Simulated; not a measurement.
Results of a calculation; reference values are marked as such.
Problem. Species: Fr-. Configuration: [Rn] 7s2. Level of theory: scalar-relativistic Kohn-Sham, LDA (Slater exchange, VWN5 correlation), spin-unpolarised, spherical densities, finite nucleus; Fermi nuclear charge, rms radius 5.6951 fm; hard spherical wall at 3.5 bohr (a radial shooting solver on a logarithmic mesh with Libxc functionals). Some entries of the table are withheld. Estimate them.

orbital,occ.,eigenvalue (eV),r(max) (bohr),<r> (bohr)
1s,2,-101201.6,0.008963,0.01481
2s,2,(1),0.05257,0.06226
2p,6,-15642.42,0.04427,0.05720
3s,2,-4539.333,0.1484,0.1606
3p,6,-3735.579,0.1498,0.1636
3d,10,-2974.456,0.1221,0.1484
4s,2,-1075.161,0.3318,0.3505
4p,6,-811.9308,0.3521,0.3754
4d,10,-525.9923,0.3563,0.3917
4f,14,-215.3563,0.3139,0.3975
5s,2,-193.4054,0.7040,0.7510
5p,6,(2),0.7833,0.8508
5d,10,-30.6319,0.9123,1.051
6s,2,-4.8630,1.612,1.743
6p,6,12.1708,1.938,1.977
6d,0,34.0320,2.333,2.179
7s,2,(3),2.667,2.177
7p,0,66.6432,(4),2.123

Solution. 
(1) 2s eigenvalue (eV): -18492.98
(2) 5p eigenvalue (eV): -115.6552
(3) 7s eigenvalue (eV): 48.2817
(4) 7p r(max) (bohr): 2.770

Time and hardware: the run behind this took 0.2 s of wall time on one thread (processor not recorded).
